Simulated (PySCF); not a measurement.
`CC1[N](C)[Cu]2(<-[CH2]=[CH2]->2)<-[N]=1C`, C6H13CuN2

Cartesian coordinates in Å; atom numbers follow the order of the lines, from 1:
```xyz
22

Cu   -0.625   -1.084   -0.048
N     1.076   -0.314    0.124
C     2.487   -0.524    0.312
C     0.519    0.876    0.023
C     1.242    2.187    0.089
N    -0.785    0.778   -0.153
C    -1.637    1.928   -0.285
H     3.076   -0.083   -0.501
H     2.671   -1.597    0.324
H     2.839   -0.104    1.262
H     1.176    2.689   -0.876
H     2.287    2.050    0.346
H     0.771    2.827    0.834
H    -2.641    1.585   -0.532
H    -1.292    2.600   -1.079
H    -1.688    2.503    0.648
C    -2.099   -2.239   -0.161
C    -0.907   -2.938    0.004
H    -2.773   -2.126    0.676
H    -2.571   -2.207   -1.132
H    -0.462   -3.442   -0.841
H    -0.664   -3.364    0.966
```

Computed, not measured: PySCF, GIAO BP86/def2-SVP (def2-TZVP on Cu) magnetisability, rotational g tensor and spin-rotation constants, non-relativistic, gas phase. Geometry: GFN2-xTB.

(1) Give the nuclear spin-rotation constants along the inertial axes (H = +C I·J) beside the isotropic shieldings.

Results:

(1) Rotational constants 2.0393, 1.0792, 0.7221 GHz. A star marks the isotopologue with that one atom substituted, in its own axes.
| atom | isotope | Caa (kHz) | Cbb (kHz) | Ccc (kHz) | mean (kHz) | σ (ppm) |
| --- | --- | --- | --- | --- | --- | --- |
| Cu1 | 63Cu | 5.015 | 3.824 | 3.615 | 4.151 | 129.3 |
| N2 | 14N | 0.185 | 0.153 | 0.017 | 0.118 | 131.7 |
| N6 | 14N | 0.192 | 0.152 | 0.016 | 0.120 | 130.6 |
| H8 | 1H | -0.100 | -0.107 | -0.013 | -0.073 | 28.8 |
| H9 | 1H | -0.038 | -0.043 | -0.079 | -0.053 | 28.9 |
| H10 | 1H | -0.126 | -0.106 | -0.004 | -0.079 | 28.8 |
| H11 | 1H | -0.172 | -0.102 | -0.015 | -0.096 | 30.2 |
| H12 | 1H | -0.157 | 0.004 | -0.086 | -0.080 | 30.0 |
| H13 | 1H | -0.177 | -0.075 | -0.032 | -0.094 | 30.2 |
| H14 | 1H | -0.055 | -0.036 | -0.077 | -0.056 | 28.9 |
| H15 | 1H | -0.075 | -0.108 | -0.023 | -0.069 | 29.0 |
| H16 | 1H | -0.146 | -0.104 | 0.002 | -0.083 | 28.9 |
| H19 | 1H | -0.205 | -0.073 | 0.001 | -0.092 | 28.8 |
| H20 | 1H | -0.203 | -0.071 | -0.001 | -0.092 | 28.8 |
| H21 | 1H | -0.201 | -0.074 | 0.000 | -0.091 | 28.8 |
| H22 | 1H | -0.203 | -0.072 | 0.000 | -0.092 | 28.8 |
| C3 | 13C* | 0.346 | 0.147 | 0.122 | 0.205 | 155.8 |
| C4 | 13C* | 0.914 | 0.452 | 0.167 | 0.511 | 20.6 |
| C5 | 13C* | 0.255 | 0.138 | 0.080 | 0.158 | 181.1 |
| C17 | 13C* | 0.238 | 0.227 | 0.183 | 0.216 | 133.7 |

For the geometry as given, no vibrational averaging.

The PySCF run behind this (22 atoms in its input) needed 2.6 min (wall time) on one thread of Intel Xeon at 2.7 GHz, with a peak memory of 1.4 GiB. The host was shared, so the time is rough.
